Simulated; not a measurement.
The americium ion Am22+, configuration [Xe] 4f14 5d5. All-electron calculation, scalar-relativistic Kohn-Sham, PBE, spin-polarised, spherical densities, point nucleus; open shells are filled with parallel spins first (spin-orbit coupling, left out, can overturn this in heavy ions). Program: a radial shooting solver on a logarithmic mesh with Libxc functionals.

Radial electron density D(r) = 4 pi r^2 rho(r):

r (bohr),D(r) (e/bohr),spin D(r)
0.0005297,11.66,-0.000194
0.0006069,13.97,-0.000231
0.0006898,16.52,-0.000273
0.0007903,19.71,-0.000324
0.0009054,23.43,-0.000383
0.001029,27.50,-0.000447
0.001179,32.48,-0.000525
0.00134,37.84,-0.000607
0.001535,44.30,-0.000704
0.001759,51.57,-0.000811
0.001999,59.16,-0.000920
0.00229,67.96,-0.00104
0.002624,77.44,-0.00117
0.002982,86.81,-0.00129
0.003417,97.01,-0.00141
0.003914,107.1,-0.00152
0.004449,116.1,-0.00160
0.005097,124.7,-0.00167
0.005793,131.3,-0.00170
0.006637,136.2,-0.00168
0.007604,138.6,-0.00161
0.008642,138.4,-0.00146
0.009901,135.7,-0.00115
0.01134,131.2,-0.000517
0.01289,126.4,0.000671
0.01477,122.3,0.00322
0.01692,121.3,0.00838
0.01923,124.6,0.0177
0.02204,133.5,0.0361
0.02504,146.5,0.0668
0.02869,162.9,0.122
0.03287,178.0,0.213
0.03736,186.9,0.344
0.0428,187.5,0.541
0.04904,178.7,0.804
0.05574,165.2,1.10
0.06386,152.5,1.41
0.07258,148.7,1.64
0.08315,156.1,1.71
0.09526,170.7,1.51
0.1083,181.2,1.06
0.124,178.4,0.441
0.1421,159.0,0.00309
0.1615,134.0,0.0950
0.1851,115.3,0.906
0.212,113.9,2.19
0.241,124.0,3.16
0.2761,131.7,3.18
0.3138,124.4,2.07
0.3595,101.1,0.486
0.4118,72.88,-0.0179
0.4681,52.77,1.50
0.5363,41.57,4.91
0.6144,35.98,8.40
0.6983,30.12,9.91
0.8,21.38,8.85
0.9166,12.24,6.01
1.042,5.801,3.25
1.193,2.029,1.29
1.356,0.5789,0.408
1.554,0.1112,0.0861
1.78,0.01472,0.0123
2.024,0.001495,0.00132

D(r) has 4 maxima, at r = 0.00798, 0.0405, 0.114, 0.278 bohr, and minima at 0.0164, 0.0714, 0.200 bohr, inside which lie 1.83, 10.80, 30.26 electrons.

Run time: the calculation behind this needed 0.28 s (wall time) on one thread (processor not recorded).
